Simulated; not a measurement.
`C[CH2][In]([OH])[Cl]` + `C[NH][AlH2]` → `CC[N](C)[AlH2]` + `[OH][InH][Cl]`  (substitution at a C–In bond)

Program: an electronic-structure code. Geometries: PBE0-D4/def2-TZVP. ΔE: electronic, gas phase. CCSD(T)/CBS adds triple-zeta CCSD(T) − MP2 to the extrapolated MP2 energy (def2 sets, frozen cores). DFT in def2-TZVPP. B3LYP here is the variant with VWN-RPA as its local correlation; programs differ in this. Elements past krypton have def2 core potentials. For In outer-core shells are correlated without core-valence functions, which leaves a few kJ/mol of doubt a bond. One conformer a species, not always the lowest.

```json
{"level": "CAM-B3LYP-D4", "ΔE (kJ/mol)": "32.4"}
{"level": "B3LYP", "ΔE (kJ/mol)": "43.1"}
```

Q: What does CCSD(T)/CBS give? (Best estimate.)

A: the program gave: +43.9 kJ/mol. The listed levels differ from it by -11.5, -0.8 kJ/mol.

Largest T1 diagnostic among the species: 0.015.

Leaving LDA and LC-ωPBE aside and taking each functional with its dispersion term where it has one, the values, not all of them listed here, spread over 17.3 kJ/mol, from B97M-V to B2PLYP. LDA lies −21.2 kJ/mol from PBE without D4. At CCSD(T), def2-SVP lies −18.6 kJ/mol from the extrapolated value and def2-TZVPP −4.9 kJ/mol.

CCSD(T)/CBS has its own doubt, a few kJ/mol and more with outer-core shells, so smaller differences from it don't rank the levels.

Wall times of runs on species here (5 to 15 atoms): PBE0-D4/def2-TZVPP single point (4 runs), 2.4 to 4.9 s each; CCSD(T)/def2-SVP single point (4 runs), 1.5 to 10 s each; B97M-V/def2-TZVPP single point (4 runs), 4.9 to 9.5 s each; CCSD(T)/def2-TZVPP single point (4 runs), 20 s to 8.3 min each. They ran on 2 to 4 threads of AMD EPYC 7B13 (where recorded). Some hosts were shared, so the times are rough. The program was a development build.
